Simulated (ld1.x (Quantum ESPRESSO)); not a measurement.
**Pseudopotential generation for U: ultrasoft, PBE, scalar-relativistic.**

| Quantity | Value |
| --- | --- |
| Element | U (Z = 92) |
| Generator | ld1.x (Quantum ESPRESSO) 7.5 |
| Type | ultrasoft |
| Functional | PBE |
| Relativity | scalar-relativistic |
| Frozen core | [Xe] 4f14 5d10 |
| Valence charge | 14 |
| Reference configuration | 5f3 6s2 6p6 6d1 7s1.75 7p0.25 |
| Partial waves | 6s (bound): rcut 2.10, rcutus 2.70 bohr; 7s (bound): rcut 2.10, rcutus 2.70 bohr; 6p (bound): rcut 2.35, rcutus 2.75 bohr; 7p (bound): rcut 2.35, rcutus 2.75 bohr; 6d (bound): rcut 2.25, rcutus 2.85 bohr; 6d channel at 1.75 Ry: rcut 2.25, rcutus 2.85 bohr; 5f (bound): rcut 1.50, rcutus 1.95 bohr; 5f channel at 1.25 Ry: rcut 1.50, rcutus 1.95 bohr |
| Local potential | all-electron potential smoothed inside 1.65 bohr (lloc = -1) |
| Core correction | none |
| Augmentation charge | built from norm-conserving waves at rcut, not smoothed further |

All-electron outer shells of the reference configuration (PBE, scalar-relativistic, ld1.x):

| shell | level (eV) | outermost node (bohr) | outermost maximum (bohr) |
| --- | --- | --- | --- |
| 5p | -207.58 | 0.41 | 0.71 |
| 5d | -99.34 | 0.43 | 0.80 |
| 6s | -48.23 | 0.78 | 1.35 |
| 6p | -23.60 | 0.89 | 1.61 |
| 7s | -4.46 | 1.75 | 3.46 |
| 5f | -3.70 | 0.44 | 1.05 |
| 6d | -2.61 | 1.07 | 2.41 |
| 7p | -1.33 | 2.21 | 4.97 |

**Question.** Is a potential produced?

**Answer.** No. ld1.x (Quantum ESPRESSO) 7.5 stopped with "run_pseudo: Errors in PS-KS equation": the pseudo-atom solver did not find the valence states with the expected number of nodes, which is the usual sign of a ghost state. Before that it printed "Warning: n=3, l=1 expected 1 nodes, found 2".

Cost: the calculation behind this lasted 1.1 s of wall time on one thread (processor not recorded).
